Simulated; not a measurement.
Born–Oppenheimer molecular dynamics of C₃H₉BO (14 atoms, charge 0, multiplicity 1). It starts from a rough guess of a transition structure, not a stationary point.

Level of theory: UKS revPBE/6-31G.

| Quantity | Value |
| --- | --- |
| ensemble | NVE (velocity Verlet) |
| time step | 0.5 fs |
| steps asked | 150 |
| starting velocities drawn for | 300 K |
| seed | 532004 |

First frame:

```xyz
14
Properties=species:S:1:pos:R:3
B -0.315 0.644 0.887
C 1.124 -0.040 -0.066
C 0.675 -1.324 -0.763
O 0.028 0.645 2.136
H 0.871 0.170 1.298
C -1.621 1.025 0.076
H 2.096 -0.235 0.416
H 1.325 0.742 -0.800
H 1.459 -1.728 -1.405
H -0.199 -1.138 -1.383
H 0.413 -2.090 -0.034
H -2.203 0.132 -0.142
H -2.257 1.693 0.650
H -1.396 1.503 -0.873
```

Question: What does the run give?

Answer: The run went to its last step.

```
steps done                                               : 150
time covered                                             : 75 fs
mean temperature over the second half                    : 970 K
spread of the potential energy over the second half      : 17.0 meV per atom
mean potential energy of the second half above the start : -74.3 meV per atom
```

The conserved energy stayed within 0.98 meV per atom of its start (net change 0.13 meV per atom), so the integration is sound. The system heated up, since it started high on the potential surface and ran downhill. A run of 0.075 ps of so small a system gives no equilibrium averages. The orbitals stay closed-shell, which can raise the energy where a bond breaks towards radicals; this wasn't checked here. Limits of this set-up: no polarisation functions.

Question: What happens to the structure?

Answer: The step under study would form C2–H5 and break B1–C2, O4–H5. These pairs go: C2–H5 1.40 → 3.65 Å, B1–C2 1.86 → 1.69 Å, O4–H5 1.28 → 1.13 Å. In the last frame they stand as before the step (other bonds may differ from the relaxed reactants and products). Also parted: B1–H5 1.34 → 2.31 Å. It ends as one piece, C3H9BO. Pairs count as bonded within 1.25 times the sum of covalent radii (0.12 Å more for H–H). Another seed would give other details.

Question: How do temperature and energy run in time?

Answer: 
| time (fs) | T (K) | potential energy less start (eV) | conserved less start (meV/atom) |
| --- | --- | --- | --- |
| 0.0 | 300 | 0.000 | 0.00 |
| 6.0 | 522 | -0.342 | 0.17 |
| 12.0 | 1589 | -2.006 | -0.44 |
| 18.0 | 1099 | -1.241 | -0.08 |
| 24.0 | 791 | -0.761 | 0.08 |
| 30.0 | 838 | -0.821 | 0.97 |
| 36.0 | 1066 | -1.189 | 0.02 |
| 42.0 | 1025 | -1.127 | -0.10 |
| 48.0 | 989 | -1.075 | -0.45 |
| 54.0 | 629 | -0.507 | 0.18 |
| 60.0 | 1033 | -1.134 | 0.16 |
| 66.0 | 1144 | -1.312 | -0.14 |
| 72.0 | 960 | -1.026 | -0.11 |

Run time: 10 min on 1 thread of Arm Neoverse V2 (shared host), peak memory 0.14 GiB.
